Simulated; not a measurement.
Reactions of CH4AlClIN, SMILES `N[CH2][Al]([Cl])[I]`.

Calculated with an electronic-structure code (gas phase, PBE0-D4/def2-TZVP geometries, no zero-point term in ΔE). CCSD(T)/CBS adds triple-zeta CCSD(T) − MP2 to the extrapolated MP2 energy (def2 sets, frozen cores). This one scheme is used for every species, atoms too. DFT in def2-TZVPP. B3LYP here is the variant with VWN-RPA as its local correlation; programs differ in this. Open shells (•) are unrestricted, without spin–orbit coupling. Spin–orbit coupling would lower the free atoms: a little for Al, C, Cl; strongly for I. def2 core potentials past Kr. For I outer-core shells are correlated without core-valence functions, so the limit isn't a true one: a few kJ/mol of doubt a bond, and 10 to 20 or more in all where bonds break to atoms. Each species was taken in one conformer, which may not be the lowest.

```csv
reaction,MP2/CBS(def2) (kJ/mol),PBE0-D4 (kJ/mol),B3LYP-D4 (kJ/mol),ωB97M-V (kJ/mol)
`N[CH2][Al]([Cl])[I]` + CH₄ → `[CH3][Al]([Cl])[I]` + CH₃NH₂,-18,-13,-12,-16
`N[CH2][Al]([Cl])[I]` + HCl → `[Cl][Al]([Cl])[I]` + CH₃NH₂,-174,-162,-164,-165
`N[CH2][Al]([Cl])[I]` + H₂ → `[CH3][Al]([Cl])[I]` + NH₃,-130,-124,-122,-127
`N[CH2][Al]([Cl])[I]` → Al• + C• + Cl• + 4 H• + I• + N•,3076,3005,2981,3002
```

Question: Give the CCSD(T)/CBS values in the same order. (Best estimate.)

Answer: The calculation gave: -18, -170, -130, 3007 kJ/mol.

Largest T1 diagnostic: 0.018, for Al•.

Wall times of runs on species here (2 to 9 atoms): PBE0-D4/def2-TZVPP single point (8 runs), 0.05 to 3.7 s each; B97M-V/def2-TZVPP single point (8 runs), 0.15 to 8 s each; PBE0-D4/def2-TZVP relaxation (8 runs), 0.15 to 28 s each; PBE0-D4/def2-TZVP vibrational analysis (8 runs), 0.15 s to 2.1 min each. They ran on 2 to 4 threads of AMD EPYC 7R13 (where recorded). Some hosts were shared, and the program was a development build.
